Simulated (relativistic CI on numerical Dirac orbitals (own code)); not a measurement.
# One change at a time: Lv92+

Base calculation: Dirac-Coulomb-Breit CI, orbitals from a KLI potential per configuration, QED by a radiative potential, unscaled Slater integrals.

Configuration list (outside the closed core [Ne]): 3s2 3p6 3d6, 3s2 3p5 3d7, 3s2 3p4 3d8, 3s 3p6 3d7, 3p6 3d8, 3s2 3p6 3d5 4s, 3s 3p5 3d8, 3s2 3p6 3d5 4p, 3s2 3p6 3d5 4d, 3s2 3p4 3d7 4s, 3s2 3p5 3d6 4s, 3s2 3p6 3d5 4f, 3s2 3p6 3d4 4s2, 3s2 3p4 3d7 4p, 3s2 3p6 3d4 4s 4p, 3s2 3p5 3d6 4p, 3s2 3p4 3d7 4d, 3s2 3p6 3d5 5s, 3s2 3p5 3d5 4s2, 3s2 3p5 3d6 4d, 3s2 3p6 3d5 5d, 3s2 3p6 3d5 6s, 3p6 3d7 4p. Levels of other configurations are missing.

Variants: (1) one mean potential for all configurations. Shifts of the energy above 3s2 3p6 3d6 3F_4, in eV, for the lowest level and the first level of each name with at least 55 % of one term (blank where a level changes its place among those of its configuration and J or its character, or is not in the variant):

| Level | Base | Δ(1) |
| --- | --- | --- |
| 3s2 3p6 3d6 3F_4 | 0.00 | 0.00 |
| 3s2 3p6 3d6 3P_0 | 56.77 | -0.01 |
| 3s2 3p6 3d6 3H_6 | 574.97 | -0.01 |
| 3s2 3p6 3d6 3G_5 | 577.56 | -0.01 |
| 3s2 3p6 3d6 3F_3 | 626.93 | -0.01 |
| 3s2 3p6 3d6 3P_1 | 628.85 | -0.02 |
| 3s2 3p6 3d6 5D_2 | 1145.09 | -0.02 |
| 3s2 3p6 3d6 5D_0 | 1149.65 | -0.02 |
| 3s2 3p6 3d6 3H_5 | 1155.96 | -0.02 |
| 3s2 3p6 3d6 1I_6 | 1157.88 | -0.02 |
| 3s2 3p5 3d7 3P°_0 | 1186.14 | -1.36 |
| 3s2 3p5 3d7 3F°_4 | 1214.75 | -1.36 |
| 3s2 3p6 3d6 1S_0 | 1278.42 | -0.03 |
| 3s2 3p5 3d7 5G°_5 | 1742.20 | -1.36 |
| 3s2 3p5 3d7 3I°_7 | 1768.79 | -1.36 |
| 3s2 3p5 3d7 3H°_6 | 1795.58 | -1.35 |

At this charge energies of transitions that change n are usually good to better than 1 %, and those within a shell (Δn = 0) to a few per cent.

Ionisation energy from the two ground configurations alone: base 14320.5 eV.

LS names give the leading component of a level, which can be under half, so a name can repeat, a term be missing and a line seem to break the LS rules.

Two timed runs behind this took 28 s of wall time each, on one thread (processor not recorded).
